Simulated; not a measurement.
Species: Ho+. Configuration: [Kr] 4d10 4f12 5s2 5p5 6s1 (not the ground configuration).

Calculated with a radial shooting solver on a logarithmic mesh with Libxc functionals: Dirac Kohn-Sham, PBEsol, spin-unpolarised, spherical densities, finite nucleus; open shells fill j = l - 1/2 first; Fermi nuclear charge, rms radius 5.2022 fm.

Energy parts (hartree):
| part | energy |
|---|---|
| total | -12622.1330 |
| kinetic | 13884.0206 |
| electron-nucleus | -31169.5195 |
| Hartree | 4931.0082 |
| exchange-correlation | -267.6422 |

Orbitals (lengths in bohr, moments of r in powers of bohr; <r^-3> diverges for s and p1/2; r(90%) holds 90 % of the orbital's charge):
orbital,occ.,eigenvalue (hartree),<r^-3>,<1/r>,r(90%)
1s1/2,2,-2036.132,-,76.01,0.0376
2s1/2,2,-340.5230,-,18.25,0.136
2p1/2,2,-324.1860,-,18.23,0.120
2p3/2,4,-292.7114,11580,15.88,0.130
3s1/2,2,-76.11726,-,6.672,0.337
3p1/2,2,-68.95621,-,6.589,0.329
3p3/2,4,-62.38222,2508,5.992,0.348
3d3/2,4,-50.07936,425.9,5.876,0.320
3d5/2,6,-48.64208,373.9,5.730,0.326
4s1/2,2,-15.11954,-,2.788,0.747
4p1/2,2,-12.27691,-,2.680,0.771
4p3/2,4,-10.80486,561.7,2.472,0.817
4d3/2,4,-6.12256,81.20,2.249,0.892
4d5/2,6,-5.85634,70.05,2.198,0.909
5s1/2,2,-2.06788,-,1.036,1.86
5p1/2,2,-1.31009,-,0.9056,2.15
5p3/2,3,-1.12936,67.44,0.8326,2.31
6s1/2,1,-0.33196,-,0.3442,5.32
4f5/2,6,-0.29536,9.537,1.568,1.58
4f7/2,6,-0.26137,9.044,1.536,1.65
5d3/2,0,-0.25883,3.123,0.4775,4.43
5d5/2,0,-0.24904,2.589,0.4620,4.57
6p1/2,0,-0.21188,-,0.2737,6.68
6p3/2,0,-0.19649,5.933,0.2584,7.05

The highest occupied level is 4f7/2 at -7.112 eV. The electron density at the nucleus is 8.042e+05 e/bohr^3. The density falls to 0.001 e/bohr^3 at r = 4.45 bohr. Summed over all electrons, <r^2> = 53.86 bohr^2, which gives a Langevin (diamagnetic) susceptibility term of -42.7 x 10^-6 cm^3/mol.

The calculation behind this took 0.19 s (wall time) on one thread (processor not recorded).
